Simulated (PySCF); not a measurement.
# Structure elucidation problem

Molecular formula: C5H6N2O2. Simulated spectra:

$^{1}$H NMR (500 MHz, computed): δ 9.66 (br s, 1H), 7.47 (m, 1H), 7.24 (m, 1H), 4.09 (s, 3H).

$^{13}$C{$^{1}$H} NMR (computed): δ 170.0 (C), 149.3 (C), 131.4 (CH), 116.7 (CH), 53.5 (CH3).

Method: GFN2-xTB structure, shielding tensors at PBE0/pcSseg-1 (GIAO), in PySCF (gas phase, non-relativistic Hamiltonian, one averaged value for each set of equivalent atoms, one conformer).

References, each an isolated molecule treated in the same way: $^{1}$H, $^{13}$C vs TMS.

Which of these isomers gave the spectra?
A. CC(=O)c1nnc(C)o1
B. COC(=O)c1cc[nH]n1
C. Cc1c[nH]c(C(=O)O)n1
D. O=COCn1cccn1

Answers

B. 

1. Rings plus π bonds: 4 (1 ring in the answer).
2. 5 carbon signals for 5 carbons: no two carbons are equivalent.
3. Carbon types of the structure: 2 × C, 2 × CH, 1 × CH3, leaving 1 H on heteroatoms.
4. δC 170.0: ester carbonyl carbon; lone-pair donation from the attached heteroatom keeps it upfield of a ketone carbonyl.
5. δC 149.3: substituted aromatic carbon next to a ring nitrogen.
6. δC 131.4: aromatic CH next to a ring nitrogen.
7. δC 116.7: aromatic CH.
8. δH 9.66: hydrogen on a pyrrole-type ring nitrogen; exchangeable; this is the value without hydrogen bonding to other molecules.

The others: O=COCn1cccn1 would give 5 signals for carbon-bound and other non-exchanging H, not 3; Cc1c[nH]c(C(=O)O)n1 would give 2 signals for carbon-bound and other non-exchanging H, not 3; CC(=O)c1nnc(C)o1 would give 2 signals for carbon-bound and other non-exchanging H, not 3.

Exchangeable OH/NH protons stand at their gas-phase positions; hydrogen bonding in a real sample shifts them, mostly to higher δ. Shifts are as computed. Against solution values, carbons near 30 ppm lie about +3 ppm off and those near 130 ppm about +5 ppm. Of 1211 compounds with measured shifts, 218 miss one by over three times the rms of a fit or turn the order of signals round; such compounds aren't used in these exercises. No couplings were computed; multiplicities are counted from neighbouring protons, with m where these are inequivalent, close in shift, in a saturated or five-membered ring or joined by F or P, and br s for small geminal =CH2 splittings.

Run times: 4 timed runs behind this (PBE0/pcSseg-1 NMR shielding; inputs of 15 atoms) needed 23 to 34 s of wall time each, on one thread of Arm Neoverse V1 (where recorded). Some hosts were shared, so the times are rough.
